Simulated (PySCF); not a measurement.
C$_{4}$H$_{9}$NSi (SMILES C=C[SiH](N)C=C), singlet, geometry from GFN2-xTB, with bond 14-6 at 1.8 times its length. Base run: CASSCF(2,4)/STO-3G in PySCF.

Input for PySCF:
```python
from pyscf import gto, scf, mcscf
import numpy

mol = gto.Mole()
mol.atom = '''
    Si   -0.002006    0.342001   -0.300372
    N    -0.673734    1.622147    0.648792
    C     1.667745   -0.312576    0.310393
    C     2.804616   -0.239671   -0.362693
    C    -1.226274   -1.091008   -0.236086
    C    -2.493441   -0.989726    0.129327
    H     0.143393    0.900249   -1.649645
    H    -0.162910    2.486877    0.723260
    H    -1.095294    1.399116    1.536032
    H     1.692478   -0.775211    1.292574
    H     2.850236    0.205641   -1.343838
    H     3.740363   -0.618974    0.021640
    H    -0.855796   -2.064525   -0.535970
    H    -3.707546   -2.508788    0.157788
    H    -2.916185   -0.044684    0.428829
'''
mol.basis = 'sto-3g'
mol.charge = 0
mol.spin = 0
mol.verbose = 4
mol.build()

mf = scf.RHF(mol)
mf.kernel()
mc = mcscf.CASSCF(mf, 4, 2)
mc.fix_spin_(ss=0.0)
mc.kernel()
occ = numpy.linalg.eigvalsh(mc.fcisolver.make_rdm1(mc.ci, mc.ncas, mc.nelecas))[::-1]
ss = mc.fcisolver.spin_square(mc.ci, mc.ncas, mc.nelecas)[0]
print('natural occupations', occ.round(4), ' <S^2>', round(ss, 4))
```

Variants of this job, named by their change:

| change | ΔE vs base (kcal/mol) | natural occupations | <S^2> of the state |
|---|---|---|---|
| base | 0.000 | 1.74 0.26 0.00 0.00 | 0.00 |
| active space = 6 electrons, 6 orbitals | -55.58 | 1.88 1.87 1.73 0.27 0.13 0.12 | 0.00 |
| active space = 4 electrons, 6 orbitals | -30.22 | 1.88 1.73 0.27 0.12 0.00 0.00 | 0.00 |
| active space = 6 electrons, 8 orbitals | -56.61 | 1.88 1.88 1.73 0.27 0.12 0.12 0.00 0.00 | 0.00 |
| solver = newton | 0.000 | 1.74 0.26 0.00 0.00 | 0.00 |
| fix_spin_ = off | 0.000 | 1.74 0.26 0.00 0.00 | 0.00 |
| state_average = 2 states | ? | - | - |
| orbitals = fixed (CASCI) | ? | 1.86 0.14 0.00 0.00 | 0.00 |
| conv_tol = 1e-5 | 0.000 | 1.74 0.26 0.00 0.00 | 0.00 |
| start = MP2 natural orbitals | -0.052 | 1.74 0.26 0.00 0.00 | 0.00 |
| orbitals = fixed (CASCI); correction = SC-NEVPT2 | ? | 1.86 0.14 0.00 0.00 | 0.00 |

Task: Complete the blanks.

Result: 
- state_average = 2 states, ΔE vs base (kcal/mol): 7.24
- orbitals = fixed (CASCI), ΔE vs base (kcal/mol): 25.38
- orbitals = fixed (CASCI); correction = SC-NEVPT2, ΔE vs base (kcal/mol): -189.6

Active orbitals are taken around the Fermi level unless the row says otherwise; CASSCF can end in different local minima, and two programs can end on different orbitals. State-averaged rows give the lowest state.
